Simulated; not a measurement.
Hs29+, configuration [Xe] 4f14 5d10 5f(5/2: 1, 7/2: 0) (not the ground configuration).

Method: Dirac Kohn-Sham, PBE, spin-unpolarised, spherical densities, finite nucleus; Fermi nuclear charge, rms radius 5.97 fm (estimated from 0.836 A^(1/3) + 0.57 fm); computed with a radial shooting solver on a logarithmic mesh with Libxc functionals.

Energy parts (hartree):
| part | energy |
|---|---|
| total | -42525.5306 |
| kinetic | 58499.2234 |
| electron-nucleus | -113318.3293 |
| Hartree | 12912.2363 |
| exchange-correlation | -618.6609 |

Orbitals (lengths in bohr, moments of r in powers of bohr; r(max) is where P^2 peaks; r(90%) holds 90 % of the orbital's charge):
\begin{tabular}{lrrrrr}
orbital & occ. & eigenvalue (hartree) & r(max) & <1/r> & r(90%) \\ \hline
1s1/2 & 2 & -6404.732 & 0.005810 & 169.8 & 0.0199 \\
2s1/2 & 2 & -1302.049 & 0.03715 & 44.90 & 0.0695 \\
2p1/2 & 2 & -1267.167 & 0.02481 & 45.29 & 0.0589 \\
2p3/2 & 4 & -942.6159 & 0.03611 & 27.52 & 0.0759 \\
3s1/2 & 2 & -366.8336 & 0.1064 & 15.90 & 0.169 \\
3p1/2 & 2 & -349.9905 & 0.09709 & 15.89 & 0.161 \\
3p3/2 & 4 & -272.1121 & 0.1191 & 11.17 & 0.192 \\
3d3/2 & 4 & -245.7146 & 0.09030 & 11.06 & 0.170 \\
3d5/2 & 6 & -231.8007 & 0.09577 & 10.31 & 0.178 \\
4s1/2 & 2 & -123.0742 & 0.2351 & 6.812 & 0.350 \\
4p1/2 & 2 & -114.9560 & 0.2295 & 6.728 & 0.348 \\
4p3/2 & 4 & -92.90428 & 0.2698 & 5.116 & 0.405 \\
4d3/2 & 4 & -80.22758 & 0.2557 & 4.951 & 0.402 \\
4d5/2 & 6 & -76.50847 & 0.2662 & 4.682 & 0.417 \\
4f5/2 & 6 & -59.92437 & 0.2182 & 4.471 & 0.399 \\
4f7/2 & 8 & -58.83535 & 0.2227 & 4.370 & 0.406 \\
5s1/2 & 2 & -50.93905 & 0.4663 & 3.220 & 0.667 \\
5p1/2 & 2 & -47.31741 & 0.4708 & 3.129 & 0.681 \\
5p3/2 & 4 & -40.64106 & 0.5415 & 2.538 & 0.774 \\
5d3/2 & 4 & -35.17718 & 0.5558 & 2.382 & 0.813 \\
5d5/2 & 6 & -34.09992 & 0.5744 & 2.285 & 0.837 \\
5f5/2 & 1 & -27.42068 & 0.5957 & 2.058 & 0.907 \\
5f7/2 & 0 & -27.14135 & 0.6039 & 2.026 & 0.917 \\
\end{tabular}

The highest occupied level is 5f5/2 at -746.15 eV. Summed over all electrons, <r^2> = 9.620 bohr^2, which gives a Langevin (diamagnetic) susceptibility term of -7.62 x 10^-6 cm^3/mol. The electron density at the nucleus is 2.459e+07 e/bohr^3.

Time and hardware: the calculation behind this took 0.18 s (wall time) on one thread (processor not recorded).
